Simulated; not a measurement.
Consider the cleavage of the Si–Si bond: `[SiH3][SiH2]CS` + `C[Si](O)(O)Br` → `C[Si](O)(Br)O[SiH3]` + `[SiH3]CS`.

Calculated with an electronic-structure code (gas phase, PBE0-D4/def2-TZVP geometries, no zero-point term in ΔE). CCSD(T)/CBS adds triple-zeta CCSD(T) − MP2 to the extrapolated MP2 energy (def2 sets, frozen cores). DFT in def2-TZVPP. B3LYP here is the variant with VWN-RPA as its local correlation; programs differ in this. For Br outer-core shells are correlated without core-valence functions, which leaves a few kJ/mol of doubt a bond. Scalar relativity is left out up to krypton. One conformer a species, not always the lowest.

CCSD(T)/CBS gives -25.1 kcal/mol.

Question: Another level gave -20.5 kcal/mol. Which?
A. SCS-MP2/def2-TZVPP
B. B3LYP-D4/def2-TZVPP
C. PBE/def2-TZVPP
D. PBE0-D4/def2-TZVPP

Answer: D. PBE0-D4 -20.5, PBE -17.9, B3LYP-D4 -25.1, SCS-MP2/def2-TZVPP -27.9 kcal/mol.

Largest T1 diagnostic among the species: 0.012.

From PBE to PBE0 (25 % exact exchange), in def2-TZVPP and without D4, ΔE moves by −2.2 kcal/mol. In def2-TZVPP, CCSD(T) changes the Hartree–Fock value by +6.1 kcal/mol (the triples alone add +0.9 kcal/mol) and MP2 changes it by +4.5 kcal/mol.

CCSD(T)/CBS has its own doubt, a few kJ/mol and more with outer-core shells, so smaller differences from it don't rank the levels.

Wall times of runs on species here: PBE0-D4/def2-TZVP vibrational analysis (2 runs), 87 to 99 s each. They ran on 2 threads of AMD EPYC 7R13 or Arm Neoverse V1, plus one NVIDIA H100 GPU for one of the runs. Shared hosts and GPUs; development build.
